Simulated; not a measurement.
Consider the β-hydride elimination: `C[CH](C)[Al]([OH])[OH]` → `[OH][AlH][OH]` + `C=CC`.

Computed with an electronic-structure code on PBE0-D4/def2-TZVP structures; ΔE is electronic, products minus reactants. CCSD(T)/CBS is the MP2 limit (def2-TZVPP, def2-QZVPP) plus CCSD(T) − MP2 in def2-TZVPP, frozen cores. This one scheme is used for every species. DFT in def2-TZVPP. B3LYP here is the variant with VWN-RPA as its local correlation; programs differ in this. One conformer a species, not always the lowest.

(1) Is it downhill or uphill in electronic energy at CCSD(T)/CBS, and by how much? (Estimate.)

(2) What do these levels give: r2SCAN-D4, B2PLYP, r2SCAN, B3LYP, SCS-MP2/def2-QZVPP, MP2/CBS(def2)? (An estimate is asked.)

Largest T1 diagnostic among the species: 0.012.

## Answers

(1) Computed: Uphill: ΔE = +114.4 kJ/mol.

(2) The calculation gave: r2SCAN-D4 121.2, B2PLYP 101.8, r2SCAN 118.0, B3LYP 89.7, SCS-MP2/def2-QZVPP 110.5, MP2/CBS(def2) 124.8 kJ/mol.

From PBE to PBE0 (25 % exact exchange), in def2-TZVPP and without D4, ΔE moves by +9.4 kJ/mol. In def2-TZVPP, CCSD(T) changes the Hartree–Fock value by +36.3 kJ/mol (the triples alone add +2.1 kJ/mol) and MP2 changes it by +46.7 kJ/mol. The D4 term adds +16.9 kJ/mol with B3LYP and +9.6 kJ/mol with PBE0; it sums over pairs of atoms, weighted by their polarisabilities, and B3LYP, whose exchange is more repulsive, gets the larger term.

Wall times of runs on species here (6 to 15 atoms): PBE0-D4/def2-TZVPP single point (3 runs), 0.45 to 14 s each on 2 to 4 threads, plus one NVIDIA H100 GPU for one of the runs; PBE0-D4/def2-TZVP vibrational analysis (2 runs), 11 to 38 s each on 2 to 4 threads. They ran on AMD EPYC 7R13 or Intel Xeon 6975P-C (where recorded). Some hosts and some GPUs were shared with other jobs. The program was a development build.
